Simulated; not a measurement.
Consider the formal exchange of groups at the Si–Al bond: `[OH][Al]([SiH3])[Cl]` + `FC#CS` → `[SiH3]C#CS` + `[OH][Al]([F])[Cl]`.

Gas-phase electronic energies from the program, PBE0-D4/def2-TZVP geometries. CBS: MP2 limit from def2 TZ/QZ plus the TZ coupled-cluster correction, frozen cores. This one scheme is used for every species. One conformer a species, not always the lowest.

```tsv
level	ΔE (kcal/mol)
MP2/CBS(def2)	-91.0
CCSD/CBS(def2)	-86.2
```

Q: What does CCSD(T)/CBS give? (Estimate.)

A: Computed: -85.9 kcal/mol. The listed levels differ from it by -5.1, -0.3 kcal/mol.

Largest T1 diagnostic among the species: 0.013.

At CCSD(T), def2-SVP lies +7.8 kcal/mol from the extrapolated value and def2-TZVPP +1.6 kcal/mol. From PBE to PBE0 (25 % exact exchange), in def2-TZVPP and without D4, ΔE moves by −2.5 kcal/mol.

CCSD(T)/CBS has its own doubt, a few kJ/mol and more with outer-core shells, so smaller differences from it don't rank the levels.

Wall times of runs on species here: PBE0-D4/def2-TZVP vibrational analysis (4 runs), 33 s to 1.8 min each. They ran on 2 to 4 threads of AMD EPYC 7R13 or Arm Neoverse V2 (where recorded). Some shared hosts; development build.
